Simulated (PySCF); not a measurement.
B(H)2(OH)(HNMe2) (C2H10BNO), SMILES BO.CNC (of its parts, which are bonded in the computed structure), neutral, multiplicity 1.

The structure is a stationary point at PBE0-D3(BJ)/def2-SVP. The structure was generated by enumeration; whether it is a known compound was not checked.

Two levels are set side by side: PBE/def2-TZVP (PySCF) and B3LYP/def2-TZVP (PySCF). Same geometry, gas phase. Differences are taken from unrounded values.

```tsv
quantity	B3LYP	PBE	PBE minus B3LYP
orbital gap (eV)	7.12	5.36	-1.76
highest occupied level (eV)	-6.77	-5.51	1.27
lowest empty level (eV)	0.35	-0.15	-0.50
dipole moment (D)	4.64	4.53	-0.11
mean polarisability (bohr³)	55.5	57.6	2.1
```

Without exact exchange PBE keeps part of each electron's self-repulsion, which lifts occupied levels and narrows the gap. Loosely held outer electrons make PBE densities more polarisable. Differences between two approximate levels are no errors against the true value.

Rough cost on one machine, each run with all the roots and properties that it gave: B3LYP against PBE within a factor of 2.
